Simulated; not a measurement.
Program: an electronic-structure code.

input.yaml

```yaml
crystal:
  periodic: [false, false, false]
  atoms:
    - { symbol: B, position_ang: [0.055498, 0.028547, 0.234036] }
    - { symbol: H, position_ang: [0.401304, 0.807209, 1.087033] }
    - { symbol: Cl, position_ang: [1.196836, -0.119168, -1.199867] }
    - { symbol: F, position_ang: [-1.261737, 0.012566, -0.103381] }
    - { symbol: O, position_ang: [0.230476, -1.50296, 0.928873] }
    - { symbol: H, position_ang: [0.777879, -1.987134, 0.285872] }
    - { symbol: H, position_ang: [-0.655156, -1.900061, 0.898234] }
basis:
  gaussian: { orbitals: def2-SVP }
hamiltonian:
  xc: pbe0
  dispersion: d4
neb:
  order_check: false
  images: 7
  f_tol: 0.05
  max_iterations: 8
  final_atoms:
    - { symbol: B, position_ang: [0.14221264, -0.70725072, -0.60991964] }
    - { symbol: H, position_ang: [-0.16703119, 0.45805128, 2.23843411] }
    - { symbol: Cl, position_ang: [1.36335793, 0.40628991, -1.19119996] }
    - { symbol: F, position_ang: [-1.13576248, -0.36543694, -0.71186803] }
    - { symbol: O, position_ang: [0.50943407, -1.88330195, -0.0808068] }
    - { symbol: H, position_ang: [-0.24444977, -2.41135809, 0.20669438] }
    - { symbol: H, position_ang: [0.2773388, -0.15799449, 2.27946594] }
  initial_path: idpp
  relax_end_points: true
```

Command:

```bash
$ dft run input.yaml --threads 1 --pin off --max-ram 2048MiB --backend cpu --events-out ev --progress --plain --runs-dir out
```

**Question.** Does this input run?

**Answer.** The input was rejected before any iteration.

```
Error: invalid value for `basis.gaussian`: such a run doesn't read neb.relax_end_points; remove what it names
```

A run of the PBE0-D4/def2-SVP path search behind this (7 atoms in its input) lasted 0.02 s of wall time on one thread of Arm Neoverse V1. The host was shared, so the time is rough. The program was a development build.
